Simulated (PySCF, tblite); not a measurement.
Isomers of C4H8OSi2. Calculated harmonic vibrations of the isolated species, GFN2-xTB (tblite), most abundant isotopes, no scaling. Against measured fundamentals such values can be off by several per cent, at times by over 20. Modes of hydrogen on silicon can be 10 to 20 % off. One conformer each.

Electronic energies: PBE0/pcSseg-1 single points on the GFN2-xTB geometries (PySCF, gas phase).

```json
{"SMILES": "C=C1C=CO[SiH2][SiH2]1", "electronic energy, lowest = 0 (kJ/mol)": "107.2"}
{"SMILES": "C#C[Si@H]1CC[SiH2]O1", "electronic energy, lowest = 0 (kJ/mol)": "0.0"}
{"SMILES": "C=C1[SiH2]C=CO[SiH2]1", "electronic energy, lowest = 0 (kJ/mol)": "82.0"}
{"SMILES": "[SiH3][SiH2]c1ccco1", "electronic energy, lowest = 0 (kJ/mol)": "143.3"}
{"SMILES": "C=C[Si@H]1C[SiH2]C1=O", "electronic energy, lowest = 0 (kJ/mol)": "200.5"}
{"SMILES": "O[SiH]1C=C[SiH2]C=C1", "electronic energy, lowest = 0 (kJ/mol)": "35.9"}
{"SMILES": "[SiH3]OC1=CC=C[SiH2]1", "electronic energy, lowest = 0 (kJ/mol)": "142.9"}
{"SMILES": "C#C[C@@H]1C[SiH2]O[SiH2]1", "electronic energy, lowest = 0 (kJ/mol)": "54.2"}
{"SMILES": "C#C[SiH2]O[SiH2]C=C", "electronic energy, lowest = 0 (kJ/mol)": "103.2"}
```

**Question.** How do GFN2-xTB zero-point energies change the relative energies?

**Answer.** 
| SMILES | ZPE (kJ/mol) | of it from modes above 1550 cm⁻¹ | electronic (kJ/mol) | with ZPE, lowest = 0 (kJ/mol) | lowest mode (cm⁻¹) | rings |
| --- | --- | --- | --- | --- | --- | --- |
| C#C[Si@H]1CC[SiH2]O1 | 270.8 | 145.4 | 0.0 | 0.0 | 62 | 1 |
| O[SiH]1C=C[SiH2]C=C1 | 266.3 | 152.5 | 35.9 | 31.5 | 43 | 1 |
| C#C[C@@H]1C[SiH2]O[SiH2]1 | 264.6 | 142.0 | 54.2 | 48.1 | 72 | 1 |
| C=C1[SiH2]C=CO[SiH2]1 | 263.2 | 145.8 | 82.0 | 74.5 | 22 | 1 |
| C#C[SiH2]O[SiH2]C=C | 253.9 | 151.7 | 103.2 | 86.3 | 15i | 0 |
| C=C1C=CO[SiH2][SiH2]1 | 264.1 | 145.4 | 107.2 | 100.5 | 24 | 1 |
| [SiH3]OC1=CC=C[SiH2]1 | 257.5 | 132.7 | 142.9 | 129.6 | 28 | 1 |
| [SiH3][SiH2]c1ccco1 | 258.3 | 132.6 | 143.3 | 130.8 | 16 | 1 |
| C=C[Si@H]1C[SiH2]C1=O | 263.4 | 151.8 | 200.5 | 193.2 | 22 | 1 |

The zero-point energies span 16.9 kJ/mol, from `C#C[SiH2]O[SiH2]C=C` to `C#C[Si@H]1CC[SiH2]O1`. Slightly imaginary modes are left out of the zero-point energy: `C#C[SiH2]O[SiH2]C=C` 15.2i cm⁻¹. The order is unchanged.

**Question.** And how do the electronic energies of GFN2-xTB itself compare?

**Answer.** `C#C[Si@H]1CC[SiH2]O1` 33.6; `O[SiH]1C=C[SiH2]C=C1` 166.5; `C#C[C@@H]1C[SiH2]O[SiH2]1` 0.0; `C=C1[SiH2]C=CO[SiH2]1` 109.8; `C#C[SiH2]O[SiH2]C=C` 95.3; `C=C1C=CO[SiH2][SiH2]1` 97.2; `[SiH3]OC1=CC=C[SiH2]1` 64.6; `[SiH3][SiH2]c1ccco1` 141.6; `C=C[Si@H]1C[SiH2]C1=O` 377.9 kJ/mol, lowest = 0. Against the energies above, taken from the same isomer `C#C[Si@H]1CC[SiH2]O1`, the largest difference is 143.8 kJ/mol.

**Question.** What do entropy and thermal enthalpy add at 298.15 K and 1 bar (rigid rotor, harmonic oscillator, one conformer each)?

**Answer.** 
```json
{"SMILES": "C#C[Si@H]1CC[SiH2]O1", "point group": "C1", "symmetry number": "1", "S (J/(mol K))": "389.3", "H − H(0) (kJ/mol)": "26.61", "ZPE + H − H(0) − TS (kJ/mol)": "181.3"}
{"SMILES": "O[SiH]1C=C[SiH2]C=C1", "point group": "Cs", "symmetry number": "1", "S (J/(mol K))": "385.7", "H − H(0) (kJ/mol)": "26.41", "ZPE + H − H(0) − TS (kJ/mol)": "177.8"}
{"SMILES": "C#C[C@@H]1C[SiH2]O[SiH2]1", "point group": "C1", "symmetry number": "1", "S (J/(mol K))": "383.1", "H − H(0) (kJ/mol)": "26.17", "ZPE + H − H(0) − TS (kJ/mol)": "176.6"}
{"SMILES": "[SiH3]OC1=CC=C[SiH2]1", "point group": "Cs", "symmetry number": "1", "S (J/(mol K))": "393.2", "H − H(0) (kJ/mol)": "26.35", "ZPE + H − H(0) − TS (kJ/mol)": "166.6"}
```

Not tabulated: `C=C1[SiH2]C=CO[SiH2]1` (lowest mode only 22 cm⁻¹); `C#C[SiH2]O[SiH2]C=C` (lowest mode only 15i cm⁻¹); `C=C1C=CO[SiH2][SiH2]1` (lowest mode only 24 cm⁻¹); `[SiH3][SiH2]c1ccco1` (lowest mode only 16 cm⁻¹); `C=C[Si@H]1C[SiH2]C1=O` (lowest mode only 22 cm⁻¹).

Wall time of the runs with 15 atoms in the input: PBE0/pcSseg-1 NMR shielding in PySCF (9 runs), 15 to 78 s each. They ran on one thread of various AMD EPYC, Arm Neoverse and Intel Xeon processors. Each time covers all that its run computed. The hosts were shared, so the times are rough.
